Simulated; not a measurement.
Isolated molecules relaxed with PBE0-D4/def2-TZVP; ΔE leaves out vibrations. CBS: MP2 limit from def2 TZ/QZ plus the TZ coupled-cluster correction, frozen cores. This one scheme is used for every species. DFT in def2-TZVPP. Each species was taken in one conformer, which may not be the lowest.

Consider the formal exchange of groups at the Al–N bond: `[NH2][Al]([NH2])[Cl]` + `O=CC[SiH3]` → `[NH2][Al]([Cl])[CH2][SiH3]` + `NC=O`.

`[NH2][Al]([NH2])[Cl]`:

Z-matrix (Å, degrees):
```
N
Al 1 1.758
H 1 1.006 2 123.6
H 1 1.006 2 125.8 3 -180.0
N 2 1.758 1 123.5 3 -180.0
Cl 2 2.099 1 118.2 3 0.0
H 5 1.006 2 125.8 1 0.0
H 5 1.006 2 123.6 1 180.0
```

`O=CC[SiH3]`:

```xyz
10

O    -0.711   -0.393    1.881
C    -1.244   -0.407    0.804
C    -0.544   -0.084   -0.479
Si    1.277    0.350   -0.228
H    -2.320   -0.671    0.719
H    -0.657   -0.937   -1.160
H    -1.082    0.737   -0.970
H     2.009   -0.795    0.365
H     1.860    0.649   -1.564
H     1.414    1.551    0.631
```

`[NH2][Al]([Cl])[CH2][SiH3]`:

```xyz
12

N     0.396    0.714   -2.071
Al    1.171    0.584   -0.499
Cl    3.268    0.722   -0.459
C     0.150    0.313    1.125
Si   -1.161   -1.006    0.980
H     0.881    0.860   -2.942
H    -0.596    0.637   -2.226
H    -0.340    1.259    1.385
H     0.833    0.069    1.944
H    -0.544   -2.314    0.626
H    -1.936   -1.186    2.238
H    -2.122   -0.652   -0.102
```

`NC=O`:

Z-matrix (Å, degrees):
```
N
C 1 1.351
H 1 1.003 2 121.3
H 1 1.006 2 119.3 3 -180.0
O 2 1.206 1 125.0 3 180.0
H 2 1.107 1 112.3 3 -0.0
```

```csv
level,ΔE (kJ/mol)
PBE,-3.4
r2SCAN,3.7
CCSD(T)/def2-TZVPP,19.7
CCSD/CBS(def2),23.5
```

**Question.** What does CCSD(T)/CBS give? (Estimate.)

**Answer.** Computed: +20.5 kJ/mol. The listed levels differ from it by -23.9, -16.8, -0.8, 3.0 kJ/mol.

Largest T1 diagnostic among the species: 0.016.

In def2-TZVPP, CCSD(T) changes the Hartree–Fock value by −5.1 kJ/mol (the triples alone add −3.0 kJ/mol) and MP2 changes it by −7.7 kJ/mol. From PBE to PBE0 (25 % exact exchange), in def2-TZVPP and without D4, ΔE moves by +5.2 kJ/mol.

CCSD(T)/CBS has its own doubt, a few kJ/mol and more with outer-core shells, so smaller differences from it don't rank the levels.

Wall times of runs on species here (6 to 12 atoms): PBE0-D4/def2-TZVPP single point (4 runs), 0.3 to 4.8 s each; PBE0-D4/def2-TZVP relaxation (4 runs), 1.9 to 43 s each; PBE0-D4/def2-TZVP vibrational analysis (3 runs), 7 s to 2.8 min each; CCSD(T)/def2-TZVPP single point (4 runs), 1.8 s to 4.2 min each. They ran on 2 to 4 threads of AMD EPYC 9R45 or Arm Neoverse V1. The hosts were shared with other jobs. The program was a development build.
